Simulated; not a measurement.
Reaction (ligand exchange at a Cd–N bond): `C[N](C)[Cd][Cl]` + silanol → `[SiH3][O][Cd][Cl]` + dimethylamine

Program: an electronic-structure code. Geometries: PBE0-D4/def2-TZVP. ΔE: electronic, gas phase. CCSD(T)/CBS is the MP2 limit (def2-TZVPP, def2-QZVPP) plus CCSD(T) − MP2 in def2-TZVPP, frozen cores. DFT in def2-TZVPP. B3LYP here is the variant with VWN-RPA as its local correlation; programs differ in this. def2 core potentials past Kr. For Cd outer-core shells are correlated without core-valence functions, which leaves a few kJ/mol of doubt a bond. Each species was taken in one conformer, which may not be the lowest.

`C[N](C)[Cd][Cl]`:

```xyz
11

C    -0.691    0.790    0.863
N     0.024    0.226   -0.256
C     1.330   -0.247    0.133
Cd   -1.002   -0.797   -1.642
Cl   -2.128   -1.789   -3.352
H    -0.868    0.080    1.688
H    -1.660    1.191    0.553
H    -0.117    1.629    1.285
H     1.311   -1.039    0.902
H     1.916    0.585    0.552
H     1.885   -0.630   -0.727
```

`O[SiH3]`:

Cartesian coordinates in Å:
```
O 1.200 -0.103 0.438
Si -0.275 0.066 -0.276
H 1.224 -0.330 1.368
H -1.068 -1.192 -0.206
H -0.006 0.413 -1.690
H -1.076 1.146 0.366
```

`[SiH3][O][Cd][Cl]`:

Cartesian coordinates in Å:
```
Si -1.184 -0.434 -0.017
O -0.002 0.514 -0.609
Cd 1.870 0.844 -0.161
Cl 4.036 1.300 0.272
H -1.476 -0.127 1.415
H -2.422 -0.215 -0.811
H -0.822 -1.881 -0.088
```

`CNC`:

```xyz
10

C     0.523    0.674    0.856
N     0.127    0.469   -0.518
C    -0.413   -0.850   -0.753
H     0.870    1.700    0.994
H     1.357    0.008    1.098
H    -0.278    0.477    1.589
H    -0.550    1.170   -0.789
H     0.370   -1.598   -0.597
H    -0.750   -0.937   -1.788
H    -1.256   -1.115   -0.091
```

(1) Is it downhill or uphill in electronic energy at CCSD(T)/CBS, and by how much? (Estimate.)

(2) What do these levels give: BLYP-D4, revPBE, BLYP, PBE0, B3LYP, r2SCAN0, BHLYP, CAM-B3LYP, RPA@PBE/def2-TZVPP, MP2/def2-SVP, SCS-MP2/def2-TZVPP, MP2/def2-QZVPP? (Estimate.)

(3) What do rigid-rotor, harmonic-oscillator terms from PBE0-D4/def2-TZVP frequencies (298.15 K, 1 bar) make of the CCSD(T)/CBS value? (Best estimate.)

Largest T1 diagnostic among the species: 0.014.

## Answers

(1) Computed: Downhill: ΔE = -11.2 kcal/mol.

(2) The program gave: BLYP-D4 -9.3, revPBE -10.2, BLYP -10.6, PBE0 -10.9, B3LYP -11.6, r2SCAN0 -11.6, BHLYP -13.5, CAM-B3LYP -12.4, RPA@PBE/def2-TZVPP -10.8, MP2/def2-SVP -11.1, SCS-MP2/def2-TZVPP -10.9, MP2/def2-QZVPP -9.5 kcal/mol.

(3) The program gave: ΔZPE = +1.2 kcal/mol, ΔH = -10.1 kcal/mol, ΔS = 8 J/(mol·K), ΔG = -10.7 kcal/mol. Modes under 50 cm⁻¹ make the entropy rough.

The D4 term adds +1.0 kcal/mol with B3LYP and +0.5 kcal/mol with PBE0; it sums over pairs of atoms, weighted by their polarisabilities, and B3LYP, whose exchange is more repulsive, gets the larger term. From BLYP to BHLYP (50 % exact exchange), in def2-TZVPP and without D4, ΔE moves by −2.9 kcal/mol. In def2-TZVPP, CCSD(T) changes the Hartree–Fock value by +6.5 kcal/mol (the triples alone add +1.0 kcal/mol) and MP2 changes it by +8.1 kcal/mol.

Wall times of runs on species here (6 to 11 atoms): BLYP-D4/def2-TZVPP single point (4 runs), 0.9 to 2.4 s each; PBE0-D4/def2-TZVPP single point (4 runs), 1 to 3.6 s each; CCSD(T)/def2-SVP single point (4 runs), 0.4 to 18 s each; PBE0-D4/def2-TZVP relaxation (4 runs), 6 to 68 s each; PBE0-D4/def2-TZVP vibrational analysis (4 runs), 22 s to 2.6 min each; CCSD(T)/def2-TZVPP single point (4 runs), 5.5 s to 8.8 min each. They ran on 2 to 4 threads of Arm Neoverse V1 or Arm Neoverse V2 (where recorded). Some hosts were shared, and the program was a development build.
